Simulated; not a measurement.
Species: Pu I. Configuration: [Xe] 4f14 5d10 5f6 6p6 7s2 7p2 (not the ground configuration). Method: scalar-relativistic Kohn-Sham, exchange-only B88, spin-polarised, spherical densities, point nucleus; open shells are filled with parallel spins first (spin-orbit coupling, left out, can overturn this in heavy ions); computed with a radial shooting solver on a logarithmic mesh with Libxc functionals. Some entries of the table are withheld. Estimate them.

orbital  occ.  eigenvalue (Ry)  r(max) (bohr)
1s up       1        -8998.630       0.007795
1s down     1        -8998.630       0.007795
2s up       1        -1696.994        0.04666
2s down     1        -1696.993        0.04666
2p up       3        -1397.791        0.04016
2p down     3        -1397.789        0.04016
3s up       1        -431.9388         0.1323
3s down     1        -431.8909         0.1323
3p up       3        -349.3865         0.1357
3p down     3        -349.3364         0.1357
3d up       5        -280.4678         0.1110
3d down     5        -280.4288         0.1110
4s up       1        -111.9531         0.2942
4s down     1        -111.9210         0.2942
4p up       3        -85.03069         0.3157
4p down     3        -85.00373         0.3157
4d up       5        -58.86699         0.3185
4d down     5        -58.83723         0.3186
4f up       7        -31.43370         0.2755
4f down     7        -31.38650         0.2756
5s up       1        -25.68018         0.6084
5s down     1        -25.51375         0.6074
5p up       3        -17.29636         0.6778
5p down     3        -17.07393         0.6761
5d up       5         -8.71670         0.7641
5d down     5         -8.43635         0.7608
6s up       0         -4.45363          1.282
6s down     0         -4.14601          1.286
6p up       3         -2.36403          1.522
6p down     3         -2.12598          1.541
5f up       6         -0.99152         0.9824
5f down     0         -0.68998         0.9774
7s up       1         -0.53017          3.074
6d up       0              (1)          2.094
7s down     1         -0.41434          3.077
6d down     0              (2)          2.161
7p up       2              (3)            (4)
7p down     0              (5)            (6)

Answer. 
(1) 6d up eigenvalue (Ry): -0.48712
(2) 6d down eigenvalue (Ry): -0.35298
(3) 7p up eigenvalue (Ry): -0.19682
(4) 7p up r(max) (bohr): 4.159
(5) 7p down eigenvalue (Ry): -0.08362
(6) 7p down r(max) (bohr): 4.251

Timing: the run behind this took 0.31 s of wall time on one thread (processor not recorded).
